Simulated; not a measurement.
Ionisation of the hassium ion Hs14+, [Rn] 5f8, to [Rn] 5f7 as the strength of local exchange is varied. All-electron calculation, Dirac Kohn-Sham, Slater X-alpha exchange (alpha = 2/3 is LDA exchange), no correlation, spin-unpolarised, spherical densities, point nucleus; open shells fill j = l - 1/2 first. Program: a radial shooting solver on a logarithmic mesh with Libxc functionals.

| alpha | E(Hs14+) (hartree) | exchange (hartree) | IE (eV) | -e of the level emptied (eV) | <r> of it (bohr) |
|---|---|---|---|---|---|
| 0.581 | -42791.9387 | -530.9819 | 307.99 | 293.85 (5f7/2) | 0.7311 |
| 0.583 | -42793.7665 | -532.8313 | 308.11 | 293.97 (5f7/2) | 0.7310 |
| 0.665 | -42868.7725 | -608.7846 | 313.11 | 298.90 (5f7/2) | 0.7267 |
| 0.667 | -42870.6034 | -610.6402 | 313.23 | 299.02 (5f7/2) | 0.7266 |
| 0.719 | -42918.2346 | -658.9387 | 316.42 | 302.17 (5f7/2) | 0.7238 |
| 0.745 | -42942.0690 | -683.1256 | 318.03 | 303.75 (5f7/2) | 0.7225 |
| 0.901 | -43085.3381 | -828.7729 | 327.74 | 313.33 (5f7/2) | 0.7145 |
| 1.004 | -43180.1796 | -925.4323 | 334.24 | 319.74 (5f7/2) | 0.7094 |

NIST Atomic Spectra Database: 314 +/- 3 eV (theoretical). The Delta-SCF value meets it near alpha = 0.68. Spin polarisation and multiplet splitting are left out, so open shells lie too high by an amount that depends on their filling.

Beside tabulated values, note that spin-unpolarised runs miss the spin-polarisation part of the exchange energy of open shells.

Time and hardware: 16 timed runs behind this took 0.26 to 0.28 s of wall time each (median 0.27 s), on one thread (processor not recorded).
